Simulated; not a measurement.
The neon ion Ne2+, configuration [He] 2s2 2p4. Calculated with a radial shooting solver on a logarithmic mesh with Libxc functionals: scalar-relativistic Kohn-Sham, BP86, spin-polarised, spherical densities, finite nucleus; open shells are filled with parallel spins first; Fermi nuclear charge, rms radius 3.0055 fm.

Unscreened Slater integrals over Kohn-Sham orbitals (eV). They are taken over the spin-up orbitals.

| integral | value |
|---|---|
| F0(2p,2p) | 31.281 |
| F2(2p,2p) | 14.311 |
| F0(2p,2s) | 30.465 |
| G1(2p,2s) | 18.394 |
| F0(2p,1s) | 44.303 |
| G1(2p,1s) | 5.5003 |
| F0(2s,2s) | 29.990 |
| F0(2s,1s) | 42.444 |
| G0(2s,1s) | 3.3237 |
| F0(1s,1s) | 162.30 |

Derived for the open shells (J is the average intra-shell exchange parameter used in DFT+U). 2p: J = F2/5 = 2.862 eV; in LS coupling 1D lies 6 F2/25 = 3.435 eV above 3P.

Timing: the calculation behind this took 0.15 s of wall time on one thread (processor not recorded).
